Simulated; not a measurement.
```yaml
crystal:
  periodic: [false, false, false]
  atoms:
    - {symbol: F, position_ang: [-2.109859, 2.637307, -0.571951]}
    - {symbol: C, position_ang: [-1.751456, 1.895491, 0.498131]}
    - {symbol: F, position_ang: [-2.752782, 1.686224, 1.247891]}
    - {symbol: F, position_ang: [-1.001084, 2.735090, 1.298146]}
    - {symbol: C, position_ang: [-1.012110, 0.742924, 0.016636]}
    - {symbol: C, position_ang: [0.292541, 0.540760, 0.381931]}
    - {symbol: C, position_ang: [1.137917, -0.549291, 0.115702]}
    - {symbol: C, position_ang: [2.499404, -0.616791, 0.611091]}
    - {symbol: F, position_ang: [2.810473, 0.397706, 1.399622]}
    - {symbol: F, position_ang: [2.675212, -1.823236, 1.282467]}
    - {symbol: F, position_ang: [3.325026, -0.679948, -0.481530]}
    - {symbol: O, position_ang: [0.787003, -1.519908, -0.666776]}
    - {symbol: In, position_ang: [-1.086382, -1.866101, -1.485381]}
    - {symbol: F, position_ang: [-2.006398, -3.310488, -0.611220]}
    - {symbol: F, position_ang: [-0.900504, -1.624116, -3.416981]}
    - {symbol: O, position_ang: [-1.728621, -0.054495, -0.668009]}
    - {symbol: H, position_ang: [0.763175, 1.359525, 1.085773]}
basis:
  gaussian: {orbitals: def2-mTZVPP}
hamiltonian: {xc: {name: wB97M-V}, dispersion: d2}
output: {forces: true}
```

```sh
$ dft run in.yaml --threads 11 --pin off --events-out ev --progress --plain --max-ram 174080MiB --backend cuda --devices 0, --max-vram 75GiB
```

**Question.** How does the program answer? (An estimate is asked.)

**Answer.** The calculation gave: The input was rejected before any iteration.
```
Error: YAML parse error: error: line 23 column 48: hamiltonian.dispersion: `d2` is not `none`, `rvv10`, `d3bj`, `d3bjatm`, `d4` or a map `{method: …, s8: …, a1: …, a2_bohr: …}` (numbers without units, a2 in bohr) or `{method: …, functional: …}`
21 | basis:
22 |   gaussian: {orbitals: def2-mTZVPP}
23 | hamiltonian: {xc: {name: wB97M-V}, dispersion: d2}
24 | output: {forces: true}
```
